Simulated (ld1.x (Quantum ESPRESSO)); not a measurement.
# Logarithmic derivatives: polonium (Po), TM

polonium (Po), norm-conserving Troullier–Martins (Kleinman–Bylander form), made with ld1.x (Quantum ESPRESSO) 7.5 (LDA (PZ), fully relativistic). Core [Xe] 4f14, reference 5d10 6s1 6p5. Waves: 6s (bound): rc 1.60 bohr; 6p (bound): rc 2.35 bohr; 5d (bound): rc 1.50 bohr. Local part: the d channel. Core correction: Bessel-smoothed model core, default radius (core density twice the valence density).

Open shells are filled in proportion to 2j + 1 (rel_dist='average').

The phase is arctan(r·u′/u) with u = r·R(r), unwrapped; energies in Ry, scanned from -5 to 5 Ry. A pole is an energy at which the radial function vanishes at the test radius. The pseudo phase is shifted by a multiple of π to meet the all-electron one at the reference energy, and phase errors are pseudo minus all-electron; the curves can meet again beyond the range given. Levels narrower than the energy grid can be missing from the lists of poles.

```json
{"channel": "s", "radius (bohr)": "2.56", "reference energy (Ry)": "-1.33", "poles, all-electron": "-0.24", "poles, pseudo": "-0.24", "unbroken range about the reference energy with phases within 0.05 rad": "below 2.4", "phase error 1 Ry above the reference energy (rad)": "-0.001"}
{"channel": "p1/2", "radius (bohr)": "2.56", "reference energy (Ry)": "-0.62", "poles, all-electron": "1.06", "poles, pseudo": "-1.28, 1.13", "unbroken range about the reference energy with phases within 0.05 rad": "-1.0 to 4.2", "phase error 1 Ry above the reference energy (rad)": "+0.007"}
{"channel": "p3/2", "radius (bohr)": "2.56", "reference energy (Ry)": "-0.42", "poles, all-electron": "1.85", "poles, pseudo": "-2.82, 1.83", "unbroken range about the reference energy with phases within 0.05 rad": "-2.7 to 4.3", "phase error 1 Ry above the reference energy (rad)": "+0.000"}
{"channel": "d3/2", "radius (bohr)": "2.56", "reference energy (Ry)": "-2.70", "poles, all-electron": "-2.62, 4.41", "poles, pseudo": "-2.45, 4.45", "unbroken range about the reference energy with phases within 0.05 rad": "not even at the reference energy", "phase error 1 Ry above the reference energy (rad)": "-3.126"}
{"channel": "d5/2", "radius (bohr)": "2.56", "reference energy (Ry)": "-2.45", "poles, all-electron": "-2.34, 4.63", "poles, pseudo": "-2.45, 4.45", "unbroken range about the reference energy with phases within 0.05 rad": "not even at the reference energy", "phase error 1 Ry above the reference energy (rad)": "-0.010"}
```

Note: ghost states, extra bound levels that the all-electron valence spectrum of the same l lacks: s at -107.5 eV, p3/2 at -38.6 eV, d3/2 at -34.6 eV, p1/2 at -17.6 eV. A true bound ghost makes a file unfit for plane-wave use. The potential misses its own reference levels by up to 2.1 eV, so it is not fit for use.

Phases in the p3/2 channel:

| E (Ry) | all-electron | pseudo |
| --- | --- | --- |
| -5.00 | 1.375 | 4.512 |
| -4.48 | 1.360 | 4.497 |
| -3.96 | 1.341 | 4.476 |
| -3.44 | 1.317 | 4.447 |
| -2.92 | 1.283 | 4.342 |
| -2.40 | 1.234 | 1.247 |
| -1.88 | 1.152 | 1.158 |
| -1.36 | 0.989 | 0.993 |
| -0.84 | 0.554 | 0.556 |
| -0.32 | -0.529 | -0.528 |
| 0.20 | -1.170 | -1.170 |
| 0.72 | -1.391 | -1.391 |
| 1.24 | -1.496 | -1.497 |
| 1.76 | -1.562 | -1.564 |
| 2.28 | -1.611 | -1.614 |
| 2.80 | -1.653 | -1.660 |
| 3.32 | -1.695 | -1.707 |
| 3.84 | -1.743 | -1.767 |
| 4.36 | -1.806 | -1.857 |
| 4.88 | -1.903 | -2.034 |

The phases are scanned on a grid, which can step over a narrow ghost, so a range of agreement may be shorter than given.

Time and hardware: the calculation behind this needed 2.7 s (wall time) on one thread (processor not recorded).
